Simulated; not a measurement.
Task: Mc25+, 90 electrons, occupied as [Rn] 5f4 (not the ground configuration). Calculated with a radial shooting solver on a logarithmic mesh with Libxc functionals: scalar-relativistic Kohn-Sham, PBE, spin-polarised, spherical densities, point nucleus; open shells are filled with parallel spins first (spin-orbit coupling, left out, can overturn this in heavy ions). Some entries of the table are withheld. Estimate them.

orbital  occ.  eigenvalue (eV)  <r> (bohr)
1s down     1        -209867.1    0.009176
1s up       1        -209867.1    0.009176
2s up       1        -43897.72     0.03870
2s down     1        -43897.66     0.03870
2p up       3        -32080.67     0.04014
2p down     3        -32080.58     0.04014
3s up       1        -12333.15      0.1017
3s down     1        -12331.63      0.1017
3p up       3        -9201.556      0.1131
3p down     3        -9199.774      0.1131
3d up       5        -7486.868      0.1048
3d down     5        -7485.406      0.1048
4s up       1        -4043.387      0.2167
4s down     1        -4042.348      0.2167
4p up       3        -3031.535      0.2471
4p down     3        -3030.726      0.2471
4d up       5        -2378.849      0.2551
4d down     5        -2377.902      0.2550
4f up       7        -1790.824      0.2407
4f down     7        -1789.313      0.2406
5s up       1        -1542.304      0.4205
5s down     1        -1538.161      0.4201
5p up       3        -1192.877      0.4863
5p down     3        -1187.798      0.4860
5d up       5        -941.3031      0.5329
5d down     5        -936.0891      0.5330
6s up       1        -729.4882      0.7607
6s down     1        -726.2758      0.7629
5f up       4        -708.9868      0.5771
5f down     0        -703.9347      0.5780
6p up       3        -598.3526      0.8780
6p down     3        -596.2588      0.8806
6d up       0        -495.4801      0.9813
6d down     0        -493.9702      0.9840
7s up       0        -426.2516       1.244
7s down     0        -425.1960       1.246
7p up       0        -365.6415         (1)
7p down     0        -364.8217         (2)

Result: 
(1) 7p up <r> (bohr): 1.406
(2) 7p down <r> (bohr): 1.409

Timing: the run behind this took 0.52 s on one thread (processor not recorded).
